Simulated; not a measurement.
The gradient vanishes at this geometry of GaH5 (point group C2v).

```xyz
6

Ga     0.0000    -0.3691     0.3660
H      0.0000     0.1507     1.8124
H      1.0521     0.6856    -0.5414
H      0.0000     0.9063    -0.7314
H     -1.0521     0.6856    -0.5414
H      0.0000    -1.7217    -0.3641
```
Charge 0, spin multiplicity 1.

Q: Is this stationary point a minimum or a saddle point for CAM-B3LYP/def2-TZVP, restricted? Give the evidence from the Hessian.

A: First-order saddle, 1543i cm⁻¹. Modes (cm⁻¹): 1543i, 601, 679, 716, 767, 1116 (the lowest ones). The lowest imaginary mode moves mainly H4, H3, H5. Stepping along it and relaxing lowers the energy by 27.1 kcal/mol: it ends as a complex of GaH3 + H2 (closest contact Ga1···H4 2.3 Å), SMILES [GaH3].[H][H]; an H2 unit (H3–H4 0.75 Å) sits side-on at Ga1, and the point group is then Cs (minimum of the loosely bound pieces). At the end point: Distances between the pieces and their soft modes are only loosely converged.
